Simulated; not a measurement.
Molecular dynamics of BH4NSSi

The input (input.yaml):

```yaml
crystal:
  periodic: [false, false, false]
  atoms:
    - { symbol: B, position_ang: [-0.949591, 1.54834, -0.096626] }
    - { symbol: Si, position_ang: [0.167933, -0.122187, 0.009156] }
    - { symbol: "N", position_ang: [1.659456, 0.055003, 0.698355] }
    - { symbol: S, position_ang: [-0.862848, -1.908989, -0.674542] }
    - { symbol: H, position_ang: [-2.143755, 1.488592, -0.423239] }
    - { symbol: H, position_ang: [-0.444716, 2.633627, 0.198933] }
    - { symbol: H, position_ang: [2.141027, -0.911195, 0.758791] }
    - { symbol: H, position_ang: [0.190095, -2.732785, -0.595955] }
basis:
  gaussian: { orbitals: cc-pVDZ }
hamiltonian:
  xc: revpbe
md:
  timestep: 0.5
  n_steps: 150
  ensemble: nve
  temperature: 100.0
  initial_velocities: maxwell_boltzmann
  seed: 234237
  masses: [{ species: H, mass: 2.014 }]
scf:
  lower_state_search: "off"
```

Run as:

```bash
$ dft run input.yaml --threads 1 --pin off --max-ram 2048MiB --backend cpu --events-out ev --progress --plain --runs-dir out
```

It goes on from the last frame of an earlier run, with new velocities.

Output, in part (one step line in 6, the closing report, with atoms numbered from 0):

```
md step     0: t =     0.00 fs  T =   100.0 K  F+E_penalty+E_count = -20939.27149395 eV  E_kin = 0.077556 eV  conserved = -20939.19393795 eV  (19 SCF iters)
md step     6: t =     3.00 fs  T =   121.6 K  F+E_penalty+E_count = -20939.28842589 eV  E_kin = 0.094323 eV  conserved = -20939.19410283 eV  (23 SCF iters)
md step    12: t =     6.00 fs  T =   133.0 K  F+E_penalty+E_count = -20939.29746626 eV  E_kin = 0.103152 eV  conserved = -20939.19431448 eV  (22 SCF iters)
md step    18: t =     9.00 fs  T =    91.1 K  F+E_penalty+E_count = -20939.26451051 eV  E_kin = 0.070637 eV  conserved = -20939.19387371 eV  (23 SCF iters)
md step    24: t =    12.00 fs  T =   146.9 K  F+E_penalty+E_count = -20939.30827308 eV  E_kin = 0.113896 eV  conserved = -20939.19437708 eV  (23 SCF iters)
md step    30: t =    15.00 fs  T =    89.9 K  F+E_penalty+E_count = -20939.26361336 eV  E_kin = 0.069720 eV  conserved = -20939.19389364 eV  (23 SCF iters)
md step    36: t =    18.00 fs  T =   127.0 K  F+E_penalty+E_count = -20939.29276075 eV  E_kin = 0.098462 eV  conserved = -20939.19429856 eV  (22 SCF iters)
md step    42: t =    21.00 fs  T =    95.4 K  F+E_penalty+E_count = -20939.26792443 eV  E_kin = 0.073995 eV  conserved = -20939.19392966 eV  (22 SCF iters)
md step    48: t =    24.00 fs  T =   122.5 K  F+E_penalty+E_count = -20939.28937121 eV  E_kin = 0.094976 eV  conserved = -20939.19439503 eV  (22 SCF iters)
md step    54: t =    27.00 fs  T =    71.9 K  F+E_penalty+E_count = -20939.24968537 eV  E_kin = 0.055763 eV  conserved = -20939.19392273 eV  (23 SCF iters)
md step    60: t =    30.00 fs  T =   101.1 K  F+E_penalty+E_count = -20939.27255500 eV  E_kin = 0.078433 eV  conserved = -20939.19412228 eV  (23 SCF iters)
md step    66: t =    33.00 fs  T =   117.3 K  F+E_penalty+E_count = -20939.28524096 eV  E_kin = 0.090956 eV  conserved = -20939.19428524 eV  (23 SCF iters)
md step    72: t =    36.00 fs  T =   100.4 K  F+E_penalty+E_count = -20939.27183348 eV  E_kin = 0.077847 eV  conserved = -20939.19398613 eV  (22 SCF iters)
md step    78: t =    39.00 fs  T =   153.3 K  F+E_penalty+E_count = -20939.31318214 eV  E_kin = 0.118876 eV  conserved = -20939.19430648 eV  (22 SCF iters)
md step    84: t =    42.00 fs  T =   113.2 K  F+E_penalty+E_count = -20939.28174577 eV  E_kin = 0.087824 eV  conserved = -20939.19392141 eV  (23 SCF iters)
md step    90: t =    45.00 fs  T =   153.2 K  F+E_penalty+E_count = -20939.31315105 eV  E_kin = 0.118810 eV  conserved = -20939.19434120 eV  (22 SCF iters)
md step    96: t =    48.00 fs  T =   117.1 K  F+E_penalty+E_count = -20939.28472009 eV  E_kin = 0.090831 eV  conserved = -20939.19388939 eV  (22 SCF iters)
md step   102: t =    51.00 fs  T =   141.3 K  F+E_penalty+E_count = -20939.30396933 eV  E_kin = 0.109576 eV  conserved = -20939.19439287 eV  (22 SCF iters)
md step   108: t =    54.00 fs  T =    71.9 K  F+E_penalty+E_count = -20939.24968588 eV  E_kin = 0.055792 eV  conserved = -20939.19389382 eV  (22 SCF iters)
md step   114: t =    57.00 fs  T =    96.9 K  F+E_penalty+E_count = -20939.26930188 eV  E_kin = 0.075165 eV  conserved = -20939.19413649 eV  (23 SCF iters)
md step   120: t =    60.00 fs  T =    95.8 K  F+E_penalty+E_count = -20939.26859789 eV  E_kin = 0.074326 eV  conserved = -20939.19427179 eV  (22 SCF iters)
md step   126: t =    63.00 fs  T =    63.5 K  F+E_penalty+E_count = -20939.24313869 eV  E_kin = 0.049248 eV  conserved = -20939.19389079 eV  (15 SCF iters)
md step   132: t =    66.00 fs  T =   130.5 K  F+E_penalty+E_count = -20939.29558677 eV  E_kin = 0.101210 eV  conserved = -20939.19437699 eV  (22 SCF iters)
md step   138: t =    69.00 fs  T =    84.2 K  F+E_penalty+E_count = -20939.25915871 eV  E_kin = 0.065295 eV  conserved = -20939.19386389 eV  (15 SCF iters)
md step   144: t =    72.00 fs  T =   143.0 K  F+E_penalty+E_count = -20939.30522996 eV  E_kin = 0.110888 eV  conserved = -20939.19434149 eV  (22 SCF iters)
md step   150: t =    75.00 fs  T =   118.5 K  F+E_penalty+E_count = -20939.28586199 eV  E_kin = 0.091936 eV  conserved = -20939.19392589 eV  (23 SCF iters)
Total energy: -20939.28590569 eV, -769.5045638763 hartree
Atom 0 at    -0.946761     1.521913    -0.092742 Å, force    -0.388612     0.591551    -0.123064 eV/Å
Atom 1 at     0.137643    -0.111697     0.050109 Å, force     0.609348    -0.500625     0.122713 eV/Å
Atom 2 at     1.683662     0.039537     0.636167 Å, force    -1.304146     1.525037     0.051664 eV/Å
Atom 3 at    -0.854402    -1.903883    -0.696860 Å, force    -0.042523    -0.180888     0.045286 eV/Å
Atom 4 at    -1.933986     1.571164    -0.824678 Å, force     0.271820     0.077289     0.277270 eV/Å
Atom 5 at    -0.549221     2.485149     0.553481 Å, force    -0.210247    -0.184534    -0.211528 eV/Å
Atom 6 at     2.282791    -0.751758     0.584111 Å, force     1.128480    -1.510350    -0.070371 eV/Å
Atom 7 at     0.047472    -2.804472    -0.178543 Å, force    -0.064120     0.182520    -0.091969 eV/Å
Dipole moment:    -0.088699    -0.231912    -0.045049 e Å
```

All steps were run. The conserved energy stayed within 0.072 meV per atom of its start (net change 0.0015 meV per atom), so the integration is sound. A run of 0.075 ps of so small a system gives no equilibrium averages.

The same pairs are bonded in the first frame and the last. Pairs count as bonded within 1.25 times the sum of covalent radii (0.12 Å more for H–H).

Last frame:

```xyz
8
Properties=species:S:1:pos:R:3
B -0.947 1.522 -0.093
Si 0.138 -0.112 0.050
N 1.684 0.040 0.636
S -0.854 -1.904 -0.697
H -1.934 1.571 -0.825
H -0.549 2.485 0.553
H 2.283 -0.752 0.584
H 0.048 -2.804 -0.178
```

Time of the run: 4.2 min on 1 thread of Arm Neoverse V1 (shared host), peak memory 0.14 GiB.
